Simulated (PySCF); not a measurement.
**Electron correlation in Bk⁸⁹⁺ (berkelium, charge +89)**

[He] 2s2 2p4, high-spin 3P determinant. All numbers are calculated (PySCF 2.14, the spin-free X2C one-electron Hamiltonian (Gaussian nucleus), in an uncontracted even-tempered set (18 s from 78 bohr⁻², ratio 2.2; 13 p from 100 bohr⁻², ratio 2.2; 5 d from 390 bohr⁻², ratio 2.4; 5 f from 580 bohr⁻², ratio 2.4; 4 g from 870 bohr⁻², ratio 2.4)). Frozen: nothing; 8 electrons correlated; the 8 highest virtual orbitals of each spin left out.

MP2 pair energies summed by pair of shells (mhartree):

| pair | energy | share (%) |
| --- | --- | --- |
| 2s-2p | -112.91 | 28.8 |
| 2p-2p | -102.80 | 26.2 |
| 1s-1s | -85.28 | 21.7 |
| 1s-2p | -40.76 | 10.4 |
| 1s-2s | -31.56 | 8.0 |
| 2s-2s | -18.99 | 4.8 |

Total MP2 correlation energy: -392.30 mhartree.

At this charge the one-electron X2C treatment keeps the bare 1/r₁₂, with no two-electron picture change or Breit term. That inflates the 1s pair energies well beyond their four-component values; and a scalar Hamiltonian misses the large spin-orbit splitting of the p shells, which matters for ns² → np² pairs.

Spin-orbit coupling is strong in this species, so the high-spin LS determinant is a model state.
